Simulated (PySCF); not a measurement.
C₅H₈F₄O.
Structure used (PBE0-D3(BJ)/def2-SVP), in Å, numbered top down from 1:
```xyz
18
C5H8F4O angstrom
C      2.6583    0.2298   -0.4857
C      1.4454    1.0820   -0.1672
O      0.4633    0.4090    0.5802
C     -0.2552   -0.5539   -0.1163
C     -1.4424   -0.9728    0.7264
F     -2.0232   -2.0618    0.1385
C     -2.5212    0.0947    0.8605
F     -3.5844   -0.4033    1.4888
F     -2.0800    1.1384    1.5546
F     -2.9213    0.5300   -0.3364
H      3.0976   -0.1755    0.4383
H      2.4105   -0.6145   -1.1472
H      3.4240    0.8334   -0.9960
H      0.9989    1.4821   -1.0999
H      1.7400    1.9459    0.4473
H      0.3290   -1.4725   -0.3168
H     -0.6201   -0.1733   -1.0914
H     -1.1084   -1.2332    1.7447
```

All values: PBE0/pcSseg-1 (PySCF, non-relativistic), on one gas-phase PBE0-D3(BJ)/def2-SVP geometry that isn't relaxed in the solvent. The solvent is an IEF-PCM continuum (cavity from Bondi-type radii × 1.2). Only the electrostatic response of the medium enters.

Gas phase at PBE0/pcSseg-1: HOMO -7.93 eV, LUMO 1.20 eV, dipole 3.05 D.

What does the continuum do to the energy, the frontier levels and the dipole at PBE0/pcSseg-1 in benzene and chloroform?

```tsv
solvent	ε	E(solvent) − E(gas) (kcal/mol)	polarisation term (kcal/mol)	distortion of the solute (kcal/mol)	HOMO (eV)	LUMO (eV)	dipole (D)
benzene	2.271	-2.15	-2.25	0.10	-7.79	1.39	3.27
chloroform	4.711	-3.39	-3.64	0.25	-7.73	1.48	3.39
```

The polarisation term is half the interaction of the solute with the surface charges that it induces; the rest is the cost of distorting the solute's density. The sum is the electrostatic part of solvation alone. From benzene to chloroform the lowering changes by a factor 1.58, Onsager's factor (ε − 1)/(2ε + 1) by 1.55 and ε itself by 2.1.

Which radius a makes the point-dipole formula ΔE = −[(ε − 1)/(2ε + 1)]·μ²/a³ give the value in chloroform, with the gas-phase dipole?

μ = 1.199 au and |ΔE| = 0.00541 Eh give a = 2.41 Å; the farthest nucleus lies 3.86 Å from the centroid of the nuclei, so such a sphere wouldn't even hold the nuclei. The formula assumes a rigid point dipole at the centre of a sphere.

Give the dipole vector in the frame of the coordinates (D, pointing from negative to positive charge), gas and chloroform.

Gas (2.92, 0.07, -0.86), solvent (3.23, 0.01, -1.03). Its length changes by +11 % and its direction by 2°.

Which ESP-fitted charges (PBE0/pcSseg-1) respond most in benzene (means over atoms taken as equivalent)?

| atoms | environment | gas (e) | solvent (e) | change |
| --- | --- | --- | --- | --- |
| O3 | ether oxygen | -0.419 | -0.438 | -0.019 |
| F6 | alkyl fluorine | -0.196 | -0.205 | -0.009 |
| H18 | methine hydrogen | +0.160 | +0.168 | +0.008 |
| H16 | methylene hydrogen | +0.085 | +0.093 | +0.008 |
| C2 | sp3 carbon bound to oxygen | +0.239 | +0.246 | +0.007 |
| C7 | CF3 carbon | +0.530 | +0.535 | +0.005 |

Run times: 3 timed runs behind this (PBE0/pcSseg-1 NMR shielding; inputs of 18 atoms) needed 87 s to 1.7 min of wall time each, on one thread of Intel Xeon at 2.5 GHz. The hosts were shared, so the times are rough.
